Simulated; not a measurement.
The radium ion Ra71+, configuration [Ne] 3s2 3p5.

Method: Dirac Kohn-Sham, relativistic LDA (MacDonald-Vosko exchange, VWN5 correlation), spin-unpolarised, spherical densities, finite nucleus; open shells fill j = l - 1/2 first; Fermi nuclear charge, rms radius 5.7211 fm; computed with a radial shooting solver on a logarithmic mesh with Libxc functionals.

Energy parts (eV):
part                       energy
total                  -513600.78
kinetic                 638326.23
electron-nucleus      -1195262.21
Hartree                  47554.98
exchange-correlation     -4219.78

Orbitals (lengths in bohr, moments of r in powers of bohr; r(90%) holds 90 % of the orbital's charge):
orbital,occ.,eigenvalue (eV),<r^2>,r(90%),<1/r>,small-component weight
1s1/2,2,-109228.2,0.0002992,0.0270,112.8,1.14e-01
2s1/2,2,-24879.80,0.004356,0.0948,28.53,2.71e-02
2p1/2,2,-24262.80,0.003021,0.0823,28.42,2.71e-02
2p3/2,4,-21180.92,0.004137,0.0946,21.78,2.35e-02
3s1/2,2,-9861.651,0.02517,0.217,11.22,1.05e-02
3p1/2,2,-9630.204,0.02230,0.207,11.13,1.04e-02
3p3/2,3,-8807.413,0.02692,0.226,9.309,9.47e-03
3d3/2,0,-8507.347,0.01947,0.198,9.170,9.24e-03
3d5/2,0,-8323.098,0.02067,0.204,8.784,8.99e-03
4s1/2,0,-5194.456,0.08803,0.395,5.810,5.42e-03

The highest occupied level is 3p3/2 at -8807.4 eV. The density falls to 0.001 e/bohr^3 at r = 0.48 bohr. For comparison, the ionisation energy in NIST's Atomic Spectra Database is 8880 eV (theoretical). In exact Kohn-Sham theory the highest level is minus the ionisation energy, but local and semilocal functionals leave it too shallow, through self-interaction and a potential that decays too fast; potentials with the right tail come closer. Summed over all electrons, <r^2> = 0.2076 bohr^2, which gives a Langevin (diamagnetic) susceptibility term of -0.164 x 10^-6 cm^3/mol. The electron density at the nucleus is 4.343e+06 e/bohr^3.

Beside tabulated values, note that spin-unpolarised runs miss the spin-polarisation part of the exchange energy of open shells.

Cost: the run behind this took 0.09 s on one thread (processor not recorded).
